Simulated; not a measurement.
cis-Co(H2O)2(tfac)2 (C₁₀H₁₂CoF₆O₆). The state is a quartet with charge 0. Geometry PBE-D4/def2-SVP; atoms count from 1.

```
atom    x (Å)    y (Å)    z (Å)
 Co1   0.4885  -1.2850   0.4137
  O2   2.2998  -2.4129  -0.0916
  H3   2.7879  -1.8787   0.5783
  H4   2.5140  -1.9530  -0.9289
  O5  -0.3323  -2.8075   1.7642
  H6  -0.8941  -3.1459   1.0284
  H7  -0.9564  -2.2381   2.2593
  O8   0.9395  -0.0310  -1.1098
  C9   0.0590   0.3524  -1.9517
 C10   0.3127   1.6720  -2.6421
 C11  -1.1447  -0.3524  -2.2445
 C12  -1.5106  -1.5645  -1.6466
 C13  -2.7948  -2.2723  -2.1129
 F14  -2.4896  -3.4369  -2.7282
 F15  -3.5262  -1.5311  -2.9740
 F16  -3.5766  -2.5637  -1.0495
 O17  -0.8835  -2.2078  -0.7377
 H18   1.4001   1.8626  -2.7091
 H19  -0.1336   2.4730  -2.0137
 H20  -0.1532   1.7295  -3.6438
 H21  -1.8180   0.0662  -3.0023
 O22   1.9063  -0.4068   1.5647
 C23   1.8629   0.8187   1.9268
 C24   3.1590   1.4209   2.4165
 C25   0.6897   1.6205   1.8850
 C26  -0.5736   1.1526   1.4873
 C27  -1.7273   2.1673   1.3781
 F28  -1.9747   2.4147   0.0639
 F29  -1.4540   3.3533   1.9681
 F30  -2.8574   1.6827   1.9228
 O31  -0.9088  -0.0265   1.1365
 H32   3.9043   1.4008   1.5935
 H33   3.5722   0.7957   3.2345
 H34   3.0442   2.4609   2.7727
 H35   0.7693   2.6703   2.1922
```

Single mean-field runs in def2-TZVP are fitted with def2-universal-jkfit.

(1) Estimate the Mulliken populations of the heavy atoms from the PBE0/def2-TZVP orbitals of the program.

(2) Where does the spin sit?

(3) And the Mayer bond orders between heavy atoms (over 0.3)?

## Answers

(1) 
```
atom  charge (e)  spin (α − β)  d electrons
 Co1        0.62          2.76         7.43
  O2       -0.56          0.02            –
  O5       -0.56          0.02            –
  O8       -0.45          0.04            –
  C9        0.39          0.00            –
 C10       -0.40          0.00            –
 C11       -0.39          0.01            –
 C12        0.31          0.00            –
 C13        0.43          0.00            –
 F14       -0.15          0.00            –
 F15       -0.16          0.00            –
 F16       -0.16          0.00            –
 O17       -0.48          0.04            –
 O22       -0.48          0.04            –
 C23        0.43          0.00            –
 C24       -0.41          0.00            –
 C25       -0.42          0.01            –
 C26        0.28          0.00            –
 C27        0.45          0.00            –
 F28       -0.16          0.00            –
 F29       -0.16          0.00            –
 F30       -0.15          0.00            –
 O31       -0.44          0.04            –
```
Mulliken values depend strongly on the basis.

(2) Summed by element: Co 2.76, O 0.20, H 0.00, C 0.04, F 0.00, of 3 unpaired in all. Largest on single atoms: Co1 2.76, O8 0.04, O17 0.04.

(3) Co1–O2 0.32 (2.19 Å); Co1–O5 0.32 (2.19 Å); Co1–O8 0.39 (2.02 Å); Co1–O17 0.40 (2.01 Å); Co1–O22 0.39 (2.03 Å); Co1–O31 0.39 (2.01 Å); O8–C9 1.48 (1.28 Å); C9–C10 0.99 (1.51 Å); C9–C11 1.25 (1.43 Å); C11–C12 1.43 (1.40 Å); C12–C13 1.02 (1.54 Å); C12–O17 1.41 (1.28 Å); C13–F14 1.15 (1.35 Å); C13–F15 1.14 (1.35 Å); C13–F16 1.15 (1.35 Å); O22–C23 1.46 (1.28 Å); C23–C24 0.97 (1.51 Å); C23–C25 1.29 (1.42 Å); C25–C26 1.42 (1.40 Å); C26–C27 1.01 (1.54 Å); C26–O31 1.45 (1.28 Å); C27–F28 1.13 (1.36 Å); C27–F29 1.13 (1.35 Å); C27–F30 1.16 (1.34 Å).
